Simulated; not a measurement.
A set of 12 reactions (substitution), with CCSD(T)/CBS values in kJ/mol:

```tsv
reaction	ΔE
`FCCC(F)(F)CF` + H–F → `FCCF` + `FCC(F)F`	71.8
`CO[SiH2]S[SiH2]F` + `BC(=C)S` → `BC(=C)SC` + `O[SiH2]S[SiH2]F`	-52.6
`[CH3][Ga]([F])[I]` + `[SiH3][SeH]` → `C[Se][SiH3]` + `[F][GaH][I]`	55.1
`FCCC(F)(F)CF` + `N[SiH2]F` → `FCN[SiH2]F` + `CC(F)(F)CF`	1.5
`FC(F)CCC(F)F` + NH₃ → `NCC(F)F` + `CC(F)F`	31.1
`CC=C=N` + HBr → `N=C=CBr` + CH₄	27.1
`C[Si](N)(N)N` + `O[SiH](F)[O][GeH3]` → `CO[SiH](F)[O][GeH3]` + `N[SiH](N)N`	102.5
`F[CH]([SiH3])[ZnH]` + NH₃ → `N[CH]([SiH3])[ZnH]` + H–F	-16.7
`C#CO[SiH2]F` + `N[SiH3]` → `C#CN[SiH3]` + `O[SiH2]F`	-54.7
`N/C(F)=C/[SiH3]` + NH₃ → `NC(N)=C[SiH3]` + H–F	-33.3
`F[CH]([SiH3])[ZnH]` + `SS` → `FC([SiH3])SS` + `[ZnH2]`	4.3
`O[SiH](O)C[SiH2]Cl` + CH₃NH₂ → `CNC[SiH2]Cl` + `O[SiH2]O`	110.5
```

Computed with an electronic-structure code on PBE0-D4/def2-TZVP structures; ΔE is electronic, products minus reactants. CCSD(T)/CBS adds triple-zeta CCSD(T) − MP2 to the extrapolated MP2 energy (def2 sets, frozen cores). This one scheme is used for every species. DFT in def2-TZVPP. B3LYP here is the variant with VWN-RPA as its local correlation; programs differ in this. def2 core potentials past Kr. For Br, Ga, Ge, I, Se outer-core shells are correlated without core-valence functions, which leaves a few kJ/mol of doubt a bond. Scalar relativity is left out up to krypton. One conformer a species, not always the lowest.

(1) Give the mean, mean absolute and largest difference (level minus CCSD(T)/CBS, kJ/mol) for: PBE-D4, r2SCAN-D4, B3LYP-D4, ωB97X-V, r2SCAN, MP2/def2-TZVPP, SCS-MP2/def2-TZVPP, CCSD/def2-TZVPP, CCSD(T)/def2-TZVPP, HF/def2-QZVPP, MP2/def2-QZVPP, SCS-MP2/def2-QZVPP, MP2/CBS(def2), CCSD/CBS(def2). (An estimate is asked.)

The largest T1 diagnostic in the set is 0.016, for `[ZnH2]` (customary mark 0.02).

CCSD(T)/CBS is a level of theory with its own doubt, and the functionals carry their triple-zeta basis error, so these figures describe this set and don't rank the functionals.

## Answers

(1) The calculation gave: 
| level | mean | mean absolute | largest |
| --- | --- | --- | --- |
| PBE-D4 | -3.8 | 5.8 | -15.3 |
| r2SCAN-D4 | -0.7 | 5.2 | -12.4 |
| B3LYP-D4 | -2.5 | 7.5 | -18.9 |
| ωB97X-V | -0.8 | 6.6 | -13.5 |
| r2SCAN | -0.9 | 5.5 | -14.8 |
| MP2/def2-TZVPP | -1.7 | 3.4 | -9.0 |
| SCS-MP2/def2-TZVPP | -2.1 | 3.5 | -7.3 |
| CCSD/def2-TZVPP | 0.0 | 3.7 | -7.8 |
| CCSD(T)/def2-TZVPP | -0.5 | 2.5 | 4.7 |
| HF/def2-QZVPP | -1.5 | 14.4 | -36.8 |
| MP2/def2-QZVPP | -1.5 | 4.1 | -9.9 |
| SCS-MP2/def2-QZVPP | -1.9 | 2.2 | -5.1 |
| MP2/CBS(def2) | -1.2 | 4.8 | -10.5 |
| CCSD/CBS(def2) | 0.5 | 1.8 | -3.8 |

Wall-clock times of runs on species here (2 to 14 atoms): PBE-D4/def2-TZVPP single point (42 runs), 0.2 to 14 s each on 2 to 4 threads, plus one NVIDIA H100 GPU for 5 of the runs; r2SCAN-D4/def2-TZVPP single point (42 runs), 0.5 to 18 s each on 2 to 4 threads, plus one NVIDIA H100 GPU for 5 of the runs; MP2/def2-QZVPP single point (33 runs), 3.5 to 58 s each on 2 to 4 threads, plus one NVIDIA H100 GPU for 5 of the runs; PBE0-D4/def2-TZVP vibrational analysis (32 runs), 1.2 s to 4.3 min each on 2 to 4 threads, plus one NVIDIA H100 GPU for 3 of the runs. They ran on various AMD EPYC, Arm Neoverse and Intel Xeon processors (where recorded). Some hosts and some GPUs were shared, and the program was a development build.
